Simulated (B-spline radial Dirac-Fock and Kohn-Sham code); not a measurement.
**Radiative decay of the L1 hole in Hs⁺**

System: hassium as Hs⁺, [Rn] 5f14 6d5 7s2 (predicted ground configuration).

Method: one-electron (LDA, Dirac) transition rates at Dirac-Fock energies. Computed with a radial B-spline solver.

| line | multipole | energy (eV) | width (meV) | share (%) |
| --- | --- | --- | --- | --- |
| L1-L3 | E1 | 9775.2 | 815 | 14.0 |
| Lβ4 (L1-M2) | E1 | 25960.4 | 2190 | 37.5 |
| Lβ3 (L1-M3) | E1 | 28064.9 | 1050 | 18.0 |
| L1-M4 | E2 | 28811.0 | 141 | 2.42 |
| L1-M5 | E2 | 29183.6 | 207 | 3.54 |
| Lγ2 (L1-N2) | E1 | 32366.4 | 613 | 10.5 |
| Lγ3 (L1-N3) | E1 | 32961.3 | 384 | 6.59 |
| L1-N4 | E2 | 33323.3 | 27.6 | 0.473 |
| L1-N5 | E2 | 33423.2 | 44.6 | 0.764 |
| L1-N6 | E3 | 33900.4 | 0.784 | 0.0134 |
| L1-N7 | E3 | 33928.5 | 0.929 | 0.0159 |
| L1-O2 | E1 | 34205.2 | 173 | 2.97 |
| Lγ4 (L1-O3) | E1 | 34367.3 | 113 | 1.93 |
| L1-O4 | E2 | 34518.5 | 6.21 | 0.106 |
| L1-O5 | E2 | 34542.3 | 10.2 | 0.174 |
| L1-P2 | E1 | 34691.8 | 35.3 | 0.606 |
| L1-P3 | E1 | 34723.4 | 20.6 | 0.353 |

The listed lines hold 100.0 % of the radiative rate. The radiative width is 5.83 eV in the length form and 5.90 eV in the velocity form; the two differ because the transition energies are not eigenvalue differences of the potential that gave the orbitals.
